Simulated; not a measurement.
Results of a calculation; reference values are marked as such.
All-electron atom: Md LVIII in [Kr] 4d8. Level of theory: Dirac Kohn-Sham, BLYP, spin-unpolarised, spherical densities, finite nucleus; open shells fill j = l - 1/2 first; Fermi nuclear charge, rms radius 5.89 fm (estimated from 0.836 A^(1/3) + 0.57 fm) (a radial shooting solver on a logarithmic mesh with Libxc functionals).

Unscreened Slater integrals over Kohn-Sham orbitals (eV). Large and small components are both included.

F0(4d5/2,4d5/2): 87.742
F2(4d5/2,4d5/2): 44.402
F4(4d5/2,4d5/2): 30.255
F0(4d5/2,4d3/2): 89.008
F2(4d5/2,4d3/2): 44.864
G2(4d5/2,4d3/2): 44.345
G4(4d5/2,4d3/2): 30.239
F0(4d5/2,4p3/2): 86.803
F2(4d5/2,4p3/2): 43.955
G1(4d5/2,4p3/2): 53.773
G3(4d5/2,4p3/2): 34.660
F0(4d5/2,4p1/2): 91.645
G3(4d5/2,4p1/2): 36.268
F0(4d3/2,4d3/2): 90.361
F2(4d3/2,4d3/2): 45.481
F0(4d3/2,4p3/2): 88.007
F2(4d3/2,4p3/2): 44.254
G1(4d3/2,4p3/2): 52.916
G3(4d3/2,4p3/2): 34.280
F0(4d3/2,4p1/2): 93.160
G1(4d3/2,4p1/2): 59.267
F0(4p3/2,4p3/2): 86.206
F2(4p3/2,4p3/2): 44.355
F0(4p3/2,4p1/2): 90.774
G2(4p3/2,4p1/2): 42.632
F0(4p1/2,4p1/2): 96.655

The run behind this took 0.09 s (wall time) on one thread (processor not recorded).
